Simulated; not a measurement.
Reactions of C2H9BOSi (`B[SiH](C)OC`).

Computed with an electronic-structure code on PBE0-D4/def2-TZVP structures; ΔE is electronic, products minus reactants. CBS: MP2 limit from def2 TZ/QZ plus the TZ coupled-cluster correction, frozen cores. This one scheme is used for every species. Double bonds are as drawn, so ΔE can hold a change between cis and trans. Functionals use def2-TZVPP. Triplets are unrestricted, without spin–orbit coupling. Elements past krypton have def2 core potentials. For Ge, Sn outer-core shells are correlated without core-valence functions, which leaves a few kJ/mol of doubt a bond. Scalar relativity is left out up to krypton. Each species was taken in one conformer, which may not be the lowest.

```csv
reaction,CCSD(T)/CBS(def2) (kcal/mol)
`B[SiH](C)OC` + `[SiH3][Sn]([Cl])([Cl])[Cl]` → `B[SiH](C)[SiH3]` + `C[O][Sn]([Cl])([Cl])[Cl]`,25.2
`B[SiH](C)OC` + `BF` → `B[SiH](C)BF` + CH₃OH,?
`B[SiH](C)OC` → `B[SiH2]OC` + `[CH2]` (triplet),114.6
`B[SiH](C)OC` → `B[SiH2]COC`,44.7
`B[SiH](C)OC` + H₂S → `B[SiH](C)S` + CH₃OH,6.9
`B[SiH](C)OC` → `BCC(O)[SiH3]`,?
`B[SiH](C)OC` + `O/C=C/[SiH2][SiH3]` → `CO[SiH](C)[SiH3]` + `B[SiH2]/C=C/O`,1.6
`B[SiH](C)OC` → BH₃ + `CO[Si]C`,38.1
`B[SiH](C)OC` + `C=[C](O)[GeH3]` → `BO[C](=C)[GeH3]` + `CO[SiH2]C`,?
`B[SiH](C)OC` + `OC[SiH](F)S` → `B[SiH](O)OC` + `CC[SiH](F)S`,-40.7
```

Problem. Fill in the missing values. (Estimate.)

Solution. Computed: `B[SiH](C)OC` + `BF` → `B[SiH](C)BF` + CH₃OH: +27.0 kcal/mol; `B[SiH](C)OC` → `BCC(O)[SiH3]`: +27.5 kcal/mol; `B[SiH](C)OC` + `C=[C](O)[GeH3]` → `BO[C](=C)[GeH3]` + `CO[SiH2]C`: -41.0 kcal/mol.

Largest T1 diagnostic: 0.014, for `B[SiH](C)BF`.

Wall-clock times of runs on species here (3 to 15 atoms): PBE0-D4/def2-TZVPP single point (24 runs), 0.25 to 8.5 s each on 2 to 4 threads, plus one NVIDIA H100 GPU for one of the runs; PBE0-D4/def2-TZVP vibrational analysis (15 runs), 1.9 s to 5.8 min each on 2 to 4 threads. They ran on various AMD EPYC, Arm Neoverse and Intel Xeon processors (where recorded). Some hosts and some GPUs were shared, so the times are rough. The program was a development build.
